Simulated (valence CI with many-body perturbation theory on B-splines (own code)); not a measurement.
The numbers below are computed, except where a source is named.
**No39+: magnetic and hyperfine properties of the levels**

Method: relativistic CI+MBPT: three valence electrons over a frozen Dirac-Fock core [Kr] 4d10 4f14, a basis of 11 s, 11 p, 10 d, 8 f, 5 g, 2 h functions for each j, with the one-electron correlation potential Σ1 (screened to all orders), the two-electron term Σ2, the three-electron term Σ3, Breit, model QED; selected single and double excitations, second order for the rest, scaled by the run's own slope (own B-spline code, finite nucleus).

No measured spectrum was set against this ion. As an estimate, large intervals hold to a few tenths of a per cent, small ones and those within an open d or f shell to about a per cent. The list stops below the first excitations out of the core.

A/g_I is the dipole constant over the nuclear g factor μ/I (μ in nuclear magnetons, uniformly magnetised nucleus), B/Q the quadrupole constant per barn. Both hold the static response of the core; the bare values leave it out. Large factors of s and p1/2 electrons are usually good to 5 to 10 %; those of open d and f shells near neutrality can be off by tens of per cent, and small factors of p3/2, d and f electrons come from cancelling terms and can be off by a factor of two or in sign, in half-filled shells by more. B is blank for J = 1/2, where it vanishes, and for nearly pure S terms. Energies count from the lowest level.

Levels are named by their leading jj configuration (3d3/2^4 stands for four electrons in 3d with j = 3/2), which in mixed levels can hold well under half, so a name can repeat and another be missing. Letters in brackets count levels of one name in rising energy.

```csv
Level,E (cm⁻¹),g,A/g_I (MHz),A/g_I bare,B/Q (MHz/b),B/Q bare
(5s^2 5p1/2) J=1/2,0,0.660,1070000,1030000,,
(5s 5p1/2^2) J=1/2,721350,2.095,2880000,2770000,,
(5s^2 5p3/2) J=3/2,1166800,1.330,52700,48600,125000,119000
(5s 5p1/2 5p3/2) J=3/2 [a],1804700,1.638,581000,557000,103000,97900
(5s 5p1/2 5p3/2) J=5/2,1857400,1.344,822000,790000,99300,94700
(5s 5p1/2 5p3/2) J=3/2 [b],1923200,1.012,45200,41700,69900,66800
(5s 5p1/2 5p3/2) J=1/2,1929000,1.282,-1200000,-1160000,,
```

Time and hardware: the run behind this took 1.9 min on one thread of Arm Neoverse V1. The host was shared with other jobs, which can slow a run.
